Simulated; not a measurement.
The input for the diarsenic cation, with its bond stretched to 1.5 times its relaxed length:
Input:
```yaml
crystal:
  periodic: [false, false, false]
  atoms:
    - {symbol: As, position_ang: [-0.00000000, -0.00000000, -1.09007048]}
    - {symbol: As, position_ang: [0.00000000, 0.00000000, 2.18014096]}
basis:
  gaussian:
    orbitals: def2-SVP
hamiltonian:
  xc: b3lyp
total_charge: 1
magnetization: {spin_polarized: true, initial_magnetization: 1}
scf: {lower_state_search: standard}
```

What <S^2> does B3LYP/def2-SVP give?

2.154 (a pure doublet has 0.75: at this stretched bond, the lowest solution found is a spin-contaminated, broken-symmetry one)

Estimate the number of basis functions that B3LYP/def2-SVP returns for this input.

64

Give the total energy at the level B3LYP/def2-SVP.

-4470.8461 Eh
